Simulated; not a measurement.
The numbers below are computed, except where a source is named.
Correlation energies from several functionals, in hartree. Species: N [He] 2s2 2p3; Ge3+ [Ar] 3d10 4s1; Am+ [Rn] 5f7 7s1; Hf4+ [Xe] 4f14; Bh [Rn] 5f14 6d5 7s2. Level of theory: non-relativistic Kohn-Sham, exchange-only LDA, spin-polarised, spherical densities, point nucleus (a radial shooting solver on a logarithmic mesh with Libxc functionals). Every spin shell is full or empty, so the densities are truly spherical. Functionals are evaluated on that one density, not self-consistently.

functional         N     Ge3+      Am+     Hf4+       Bh
PW92        -0.42459  -2.7098  -9.9768  -7.1706  -11.537
VWN5        -0.42699  -2.7228  -10.016  -7.2007  -11.582
PZ          -0.41906  -2.7053  -9.9803  -7.1749  -11.548
Wigner      -0.26674  -1.5358  -4.9840  -3.7058  -5.7063
Chachiyo    -0.41099  -2.6705  -9.8662  -7.0916  -11.419
PBE         -0.17708  -1.4242  -5.9463  -4.1565  -6.9731
PBEsol      -0.21330  -1.6298  -6.6358  -4.6631  -7.7572
LYP         -0.19167  -1.4357  -5.1303  -3.7317  -5.9035
PW91        -0.19536  -1.5503  -6.3696  -4.4712  -7.4544
AM05        -0.37827  -2.5014  -9.4362  -6.7433  -10.941
SCAN        -0.17981  -1.4305  -6.0123  -4.2043  -7.0485
B95         -0.18921  -1.7237  -7.4305  -5.1856  -8.7225

Timing: 5 timed runs behind this needed 0.14 to 0.5 s of wall time each (median 0.37 s), on one thread (processor not recorded).
